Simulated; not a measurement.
The numbers below are computed, except where a source is named.
Zn3+, configuration [Ar] 3d7 4s2 (not the ground configuration). Level of theory: scalar-relativistic Kohn-Sham, PBE, spin-polarised, spherical densities, point nucleus; open shells are filled with parallel spins first (a radial shooting solver on a logarithmic mesh with Libxc functionals).

Local quantities along the radius. ELF = 1/(1 + alpha^2) is the electron localisation function; alpha = (tau - tau_W)/tau_unif compares the Pauli kinetic energy density with that of the uniform gas (summed over spins). tau is taken from the large components.

```
   r/bohr * ELF (the largest magnitude, 1, reaches the edge; | marks zero)
  0.00324 |                                                      *
 0.003683 |                                                      *
 0.004219 |                                                      *
 0.004795 |                                                      *
 0.005494 |                                                      *
 0.006294 |                                                      *
 0.007154 |                                                      *
 0.008196 |                                                      *
 0.009315 |                                                      *
  0.01067 |                                                      *
  0.01213 |                                                      *
   0.0139 |                                                      *
  0.01579 |                                                      *
  0.01809 |                                                      *
  0.02073 |                                                      *
  0.02356 |                                                      *
  0.02699 |                                                     *
  0.03068 |                                                    *
  0.03515 |                                                   *
  0.03995 |                                                *
  0.04577 |                                          *
  0.05202 |                                  *
   0.0596 |                        *
  0.06828 |                 *
   0.0776 |               *
  0.08891 |                *
    0.101 |                      *
   0.1158 |                              *
   0.1316 |                                     *
   0.1507 |                                          *
   0.1713 |                                            *
   0.1963 |                                           *
   0.2249 |                                     *
   0.2556 |                           *
   0.2928 |               *
   0.3328 |          *
   0.3813 |             *
   0.4334 |                       *
   0.4965 |                                  *
   0.5643 |                                        *
   0.6465 |                                          *
   0.7407 |                                         *
   0.8419 |                                     *
   0.9645 |                            *
    1.096 |                   *
    1.256 |           *
    1.427 |         *
    1.635 |             *
    1.859 |                      *
    2.129 |                                   *
     2.44 |                                            *
    2.773 |                                                *
    3.177 |                                                  *
    3.611 |                                                   *
    4.137 |                                                  *
    4.701 |                                                 *
    5.386 |                                            *
```

On this mesh the ELF has minima near r = 0.078, 0.33, 1.4 bohr, which separate the shells, and maxima near 0.17 (0.81), 0.65 (0.78), 3.6 (0.94).

Self-consistent cycle (total energy in hartree, residual of the potential): 1: -1787.397787, 7e+00; 2: -1790.760943, 4e+00; 3: -1792.032024, 4e-01; 4: -1792.042014, 4e-01; 5: -1792.063692, 6e-02; 6: -1792.064262, 1e-02; 7: -1792.064276, 3e-03; 8: -1792.064275, 4e-04; 9: -1792.064275, 1e-05; 10: -1792.064275, 2e-06; 11: -1792.064275, 1e-06; 12: -1792.064275, 1e-06; 13: -1792.064275, 3e-09.

Timing: the run behind this took 0.23 s of wall time on one thread (processor not recorded).
